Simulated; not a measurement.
Species: Ac I. Configuration: [Rn] 6d1 7s2. All-electron calculation, scalar-relativistic Kohn-Sham, BLYP, spin-polarised, spherical densities, point nucleus; open shells are filled with parallel spins first (spin-orbit coupling, left out, can overturn this in heavy ions). Program: a radial shooting solver on a logarithmic mesh with Libxc functionals.

Unscreened Slater integrals over Kohn-Sham orbitals (eV). They are taken over the spin-up orbitals. Empty in this configuration: 7p.

F0(6d,6d): 6.9942
F2(6d,6d): 3.5597
F4(6d,6d): 2.3184
F0(6d,7s): 6.1671
G2(6d,7s): 2.5347
F0(6d,6p): 8.5713
F2(6d,6p): 3.6761
G1(6d,6p): 3.7116
G3(6d,6p): 2.3111
F0(6d,6s): 8.8754
G2(6d,6s): 1.6676
F0(6d,7p): 4.6099
F2(6d,7p): 1.7625
G1(6d,7p): 1.3406
G3(6d,7p): 0.92263
F0(7s,7s): 5.6907
F0(7s,6p): 7.0103
G1(7s,6p): 0.68021
F0(7s,6s): 7.1692
G0(7s,6s): 0.28048
F0(7s,7p): 4.4456
G1(7s,7p): 2.3079
F0(6p,6p): 12.372
F2(6p,6p): 6.7463
F0(6p,6s): 13.543
G1(6p,6s): 8.4339
F0(6p,7p): 4.9194
F2(6p,7p): 0.99084
G0(6p,7p): 0.16145
G2(6p,7p): 0.22030
F0(6s,6s): 15.289
F0(6s,7p): 4.9858
G1(6s,7p): 0.28732
F0(7p,7p): 3.8225
F2(7p,7p): 2.0364

Derived for the open shells (J is the average intra-shell exchange parameter used in DFT+U). 6d: Racah B = F2/49 - 5 F4/441 = 0.04636 eV, C = 35 F4/441 = 0.1840 eV, C/B = 3.97, F4/F2 = 0.651, J = (F2 + F4)/14 = 0.4199 eV.

Cost: the run behind this took 0.38 s (wall time) on one thread of Intel Xeon Platinum 8375C. The host was shared with other jobs, which can slow a run.
